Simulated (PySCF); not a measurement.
Intended: H3BClF2N, singlet, at a GFN2-xTB geometry, PBE0/6-31G, IEF-PCM(water) (PySCF).

Here is a job for PySCF.
```python
from pyscf import gto, scf, dft, solvent

mol = gto.Mole()
mol.atom = '''
    B     0.22600591    0.21040067    0.20681050
    F     0.35233987    1.54360372    0.02260984
    F     0.72285462   -0.20334995    1.39398515
    Cl   -1.41188679   -0.46823370   -0.21518980
    N     1.26048615   -0.47541875   -0.94587341
    H     1.25023407   -1.48661111   -0.82833402
    H     2.20069894   -0.10981192   -0.80199388
    H     0.92095964   -0.22996029   -1.87373899
'''
mol.basis = '6-31g'
mol.verbose = 4
mol.build()

mf = dft.RKS(mol)
mf.xc = 'pbe0'
mf = mf.PCM()
mf.with_solvent.method = 'IEF-PCM'
mf.with_solvent.eps = 1.78
mf.kernel()
```

What the program printed (banner, timings and long lists left out):

```
PySCF version 2.14.0

[INPUT] verbose = 4
[INPUT] num. atoms = 8
[INPUT] num. electrons = 50
[INPUT] charge = 0
[INPUT] spin (= nelec alpha-beta = 2S) = 0
[INPUT] symmetry False subgroup None
[INPUT] Mole.unit = angstrom
[INPUT] Symbol           X                Y                Z      unit          X                Y                Z       unit  Magmom
[...]
nuclear repulsion = 234.697702612229
number of shells = 33
number of NR pGTOs = 146
number of NR cGTOs = 55
basis = 6-31g
ecp = {}

******** <class 'pyscf.solvent._attach_solvent.PCMRKS'> ********
method = PCMRKS
initial guess = minao
damping factor = 0
level_shift factor = 0
DIIS = <class 'pyscf.scf.diis.CDIIS'>
diis_start_cycle = 1
diis_space = 8
diis_damp = 0
SCF conv_tol = 1e-09
SCF conv_tol_grad = None
SCF max_cycles = 50
direct_scf = True
direct_scf_tol = 1e-13
XC library pyscf.dft.libxc version 7.1.2
    S. Lehtola, C. Steigemann, M. J. T. Oliveira, and M. A. L. Marques,  SoftwareX 7, 1–5 (2018)
XC functionals = pbe0
    C. Adamo and V. Barone,  J. Chem. Phys. 110, 6158 (1999)
    M. Ernzerhof and G. E. Scuseria,  J. Chem. Phys. 110, 5029 (1999)
radial grids:
    Treutler-Ahlrichs [JCP 102, 346 (1995); DOI:10.1063/1.469408] (M4) radial grids

becke partition: Becke, JCP 88, 2547 (1988); DOI:10.1063/1.454033
pruning grids: <function nwchem_prune>
grids dens level: 3
symmetrized grids: False
atomic radii adjust function: <function treutler_atomic_radii_adjust>
small_rho_cutoff = 0
******** <class 'pyscf.solvent.pcm.PCM'> (In testing) ********

WARN: PCM is an experimental feature. It is still in testing.
Features and APIs may be changed in the future.

lebedev_order = 29 (302 grids per sphere)
eps = 1.78
frozen = False
Set gradient conv threshold to 3.16228e-05
Initial guess from minao.
tot grids = 104776
PCM E_diel = -0.000169263670872468
Solvent Energy = -0.000169263670872468
init E= -741.410865255582
[...]
PCM E_diel = -0.0152274181452256
Solvent Energy = -0.0152274181452256
cycle= 1 E= -740.852593930716  delta_E= 0.558  |g|= 0.729  |ddm|=  2.5
[...]
PCM E_diel = -0.00863240663123848
Solvent Energy = -0.00863240663123848
cycle= 2 E= -740.803723961647  delta_E= 0.0489  |g|= 0.967  |ddm|= 1.46
[...]
PCM E_diel = -0.0108327614994702
Solvent Energy = -0.0108327614994702
cycle= 3 E= -740.953721442945  delta_E= -0.15  |g|= 0.0559  |ddm|= 0.75
[...]
PCM E_diel = -0.0109519986919275
Solvent Energy = -0.0109519986919275
cycle= 4 E= -740.954452951295  delta_E= -0.000732  |g|= 0.0205  |ddm|= 0.0915
[...]
PCM E_diel = -0.0109642132688176
Solvent Energy = -0.0109642132688176
cycle= 5 E= -740.954548949524  delta_E= -9.6e-05  |g|= 0.00429  |ddm|= 0.0211
[...]
PCM E_diel = -0.0109531819564042
Solvent Energy = -0.0109531819564042
cycle= 6 E= -740.954553236628  delta_E= -4.29e-06  |g|= 0.000854  |ddm|= 0.00476
[...]
PCM E_diel = -0.0109534360539455
Solvent Energy = -0.0109534360539455
cycle= 7 E= -740.954553405802  delta_E= -1.69e-07  |g|= 0.000193  |ddm|= 0.00105
[...]
PCM E_diel = -0.0109531237670633
Solvent Energy = -0.0109531237670633
cycle= 8 E= -740.95455341722  delta_E= -1.14e-08  |g|= 1.15e-05  |ddm|= 0.000317
[...]
PCM E_diel = -0.0109531122230208
Solvent Energy = -0.0109531122230208
cycle= 9 E= -740.954553417248  delta_E= -2.82e-11  |g|= 1.08e-06  |ddm|= 1.49e-05
[...]
PCM E_diel = -0.0109531090601798
Solvent Energy = -0.0109531090601798
Extra cycle  E= -740.954553417249  delta_E= -9.09e-13  |g|= 1.34e-06  |ddm|= 1.93e-06
converged SCF energy = -740.954553417249
```

### Question
Find the mistake and give the fix.

### Answer
The optical dielectric constant of water was typed for the static one. The run ends without an error, but with the wrong result: -740.95455 Eh against -740.97356 Eh for the correct input (11.93 kcal/mol). Mend: 78.3553.
```diff
 mf.with_solvent.method = 'IEF-PCM'
-mf.with_solvent.eps = 1.78
+mf.with_solvent.eps = 78.3553
 mf.kernel()
```
